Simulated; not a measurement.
CH4Si, SMILES `[CH][SiH3]` (charge 0, multiplicity 3).

Z-matrix (Å, degrees):
```
Si
H 1 1.4863
H 1 1.4895 2 108.71
H 1 1.4897 2 108.77 3 118.03
C 1 1.8081 2 109.31 3 -120.98
H 5 1.0784 1 157.60 2 -175.57
```
Charge 0, spin multiplicity 3.

Frozen-core energies in cc-pVDZ from the program at a geometry from PBE0-D3(BJ)/def2-TZVP; the HF reference has <S^2> = 2.02 and the T1 diagnostic is 0.014.

| level | energy (Ha) | difference from CCSDT(Q) (mHa) |
|---|---|---|
| HF | -329.03306 | 237.58 |
| MP2 | -329.22205 | 48.59 |
| CCSD | -329.26454 | 6.10 |
| CCSD(T) | -329.26940 | 1.24 |
| CCSDT | -329.27042 | 0.21 |
| CCSDT(Q) | -329.27064 | 0.00 |
